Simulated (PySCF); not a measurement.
Isomers of C4H7FO2Si.

All values: PBE0/pcSseg-1 (PySCF) at GFN2-xTB geometries, gas phase, one conformer each.

(1) Rank by dipole moment, highest first.
A. `[F:1][C:2]1=[CH:3][O:4][SiH2:5][O:6][CH2:7][CH2:8]1` with C2–C3–O4–Si5 22°, C3–O4–Si5–O6 -16°, O4–Si5–O6–C7 30°, Si5–O6–C7–C8 -65°
B. `[CH2:1]=[CH:2][C:3](=[O:4])[Si@@H:5]([F:6])[O:7][CH3:8]` with C1–C2–C3–O4 0°, C2–C3–Si5–F6 -78°, C3–Si5–O7–C8 -172°
C. `[CH3:1][O:2][C@H:3]1[CH:4]=[C:5]([F:6])[SiH2:7][O:8]1` with C1–O2–C3–C4 176°
D. `[CH3:1][CH2:2][Si:3]([F:4])([CH:5]=[O:6])[CH:7]=[O:8]` with C1–C2–Si3–F4 -179°, C2–Si3–C5–O6 45°, C2–Si3–C7–O8 -41°
E. `[O:1]=[CH:2][C:3]([F:4])([CH:5]=[O:6])[CH2:7][SiH3:8]` with O1–C2–C3–F4 -163°, C2–C3–C5–O6 -63°, C2–C3–C7–Si8 42°
F. `[CH3:1][C:2]1=[C:3]([O:4][SiH2:5][OH:6])[C@H:7]1[F:8]` with C2–C3–O4–Si5 165°, C3–O4–Si5–O6 -16°, O4–Si5–O6–H -23°

(2) Rank by the highest Hirshfeld charge on any atom, highest value first.
A. `[CH3:1][CH2:2][Si:3]([F:4])([CH:5]=[O:6])[CH:7]=[O:8]` with C1–C2–Si3–F4 -179°, C2–Si3–C5–O6 45°, C2–Si3–C7–O8 -41°
B. `[CH3:1][C:2]1=[C:3]([O:4][SiH2:5][OH:6])[C@H:7]1[F:8]` with C2–C3–O4–Si5 165°, C3–O4–Si5–O6 -16°, O4–Si5–O6–H -23°
C. `[CH3:1][O:2][C@H:3]1[CH:4]=[C:5]([F:6])[SiH2:7][O:8]1` with C1–O2–C3–C4 176°
D. `[O:1]=[CH:2][C:3]([F:4])([CH:5]=[O:6])[CH2:7][SiH3:8]` with O1–C2–C3–F4 -163°, C2–C3–C5–O6 -63°, C2–C3–C7–Si8 42°
E. `[CH3:1][O:2][C@@:3]1([F:4])[SiH2:5][C@H:6]1[CH:7]=[O:8]` with C1–O2–C3–F4 65°, Si5–C6–C7–O8 30°
F. `[CH3:1][SiH2:2][C:3]([F:4])([CH:5]=[O:6])[CH:7]=[O:8]` with C1–Si2–C3–F4 -179°, Si2–C3–C5–O6 -70°, Si2–C3–C7–O8 -96°

(3) Rank by the lowest Hirshfeld charge on any atom, highest value first.
A. `[CH3:1][C:2]1=[C:3]([O:4][SiH2:5][OH:6])[C@H:7]1[F:8]` with C2–C3–O4–Si5 165°, C3–O4–Si5–O6 -16°, O4–Si5–O6–H -23°
B. `[CH2:1]=[CH:2][C:3](=[O:4])[Si@@H:5]([F:6])[O:7][CH3:8]` with C1–C2–C3–O4 0°, C2–C3–Si5–F6 -78°, C3–Si5–O7–C8 -172°
C. `[CH3:1][CH2:2][Si:3]([F:4])([CH:5]=[O:6])[CH:7]=[O:8]` with C1–C2–Si3–F4 -179°, C2–Si3–C5–O6 45°, C2–Si3–C7–O8 -41°
D. `[O:1]=[CH:2][C:3]([F:4])([CH:5]=[O:6])[CH2:7][SiH3:8]` with O1–C2–C3–F4 -163°, C2–C3–C5–O6 -63°, C2–C3–C7–Si8 42°
E. `[CH3:1][O:2][C@H:3]1[CH:4]=[C:5]([F:6])[SiH2:7][O:8]1` with C1–O2–C3–C4 176°

## Answers

(1) B (3.25 D), E (2.51 D), D (2.07 D), F (1.75 D), C (1.43 D), A (1.22 D).

(2) B (+0.480 e), A (+0.462 e), C (+0.413 e), F (+0.366 e), E (+0.337 e), D (+0.285 e).

(3) D (-0.177 e), C (-0.207 e), B (-0.222 e), E (-0.235 e), A (-0.305 e).

All values together:

| SMILES | μ (D) | HOMO (eV) | LUMO (eV) | lowest IAO charge (e) | highest IAO charge (e) | lowest Hirshfeld charge (e) | highest Hirshfeld charge (e) |
| --- | --- | --- | --- | --- | --- | --- | --- |
| FC1=CO[SiH2]OCC1 | 1.22 | -6.57 | 0.51 | -0.648 (O) | +1.212 (Si) | -0.229 (O) | +0.463 (Si) |
| C=CC(=O)[Si@@H](F)OC | 3.25 | -7.08 | -2.23 | -0.641 (O) | +1.349 (Si) | -0.222 (O) | +0.482 (Si) |
| CC[Si](F)(C=O)C=O | 2.07 | -7.07 | -2.44 | -0.546 (C) | +1.230 (Si) | -0.207 (F) | +0.462 (Si) |
| CC1=C(O[SiH2]O)[C@H]1F | 1.75 | -7.26 | 0.64 | -0.794 (O) | +1.236 (Si) | -0.305 (O) | +0.480 (Si) |
| CO[C@H]1C=C(F)[SiH2]O1 | 1.43 | -7.76 | -0.25 | -0.666 (O) | +0.998 (Si) | -0.235 (O) | +0.413 (Si) |
| CO[C@@]1(F)[SiH2][C@H]1C=O | 1.87 | -7.10 | -1.15 | -0.459 (C) | +0.681 (Si) | -0.235 (O) | +0.337 (Si) |
| O=CC(F)(C=O)C[SiH3] | 2.51 | -8.01 | -2.28 | -0.544 (C) | +0.613 (Si) | -0.177 (O) | +0.285 (Si) |
| C[SiH2]C(F)(C=O)C=O | 3.02 | -7.70 | -1.57 | -0.725 (C) | +0.786 (Si) | -0.215 (O) | +0.366 (Si) |

Conformers: `[F:1][C:2]1=[CH:3][O:4][SiH2:5][O:6][CH2:7][CH2:8]1` with C2–C3–O4–Si5 22°, C3–O4–Si5–O6 -16°, O4–Si5–O6–C7 30°, Si5–O6–C7–C8 -65°; `[CH2:1]=[CH:2][C:3](=[O:4])[Si@@H:5]([F:6])[O:7][CH3:8]` with C1–C2–C3–O4 0°, C2–C3–Si5–F6 -78°, C3–Si5–O7–C8 -172°; `[CH3:1][CH2:2][Si:3]([F:4])([CH:5]=[O:6])[CH:7]=[O:8]` with C1–C2–Si3–F4 -179°, C2–Si3–C5–O6 45°, C2–Si3–C7–O8 -41°; `[CH3:1][C:2]1=[C:3]([O:4][SiH2:5][OH:6])[C@H:7]1[F:8]` with C2–C3–O4–Si5 165°, C3–O4–Si5–O6 -16°, O4–Si5–O6–H -23°; `[CH3:1][O:2][C@H:3]1[CH:4]=[C:5]([F:6])[SiH2:7][O:8]1` with C1–O2–C3–C4 176°; `[CH3:1][O:2][C@@:3]1([F:4])[SiH2:5][C@H:6]1[CH:7]=[O:8]` with C1–O2–C3–F4 65°, Si5–C6–C7–O8 30°; `[O:1]=[CH:2][C:3]([F:4])([CH:5]=[O:6])[CH2:7][SiH3:8]` with O1–C2–C3–F4 -163°, C2–C3–C5–O6 -63°, C2–C3–C7–Si8 42°; `[CH3:1][SiH2:2][C:3]([F:4])([CH:5]=[O:6])[CH:7]=[O:8]` with C1–Si2–C3–F4 -179°, Si2–C3–C5–O6 -70°, Si2–C3–C7–O8 -96°.

Time and hardware: 8 timed runs behind this (PBE0/pcSseg-1 NMR shielding; inputs of 15 atoms) needed 37 to 70 s of wall time each (median 49 s), on one thread of various AMD EPYC, Arm Neoverse and Intel Xeon processors. The hosts were shared with other jobs, which can slow a run.
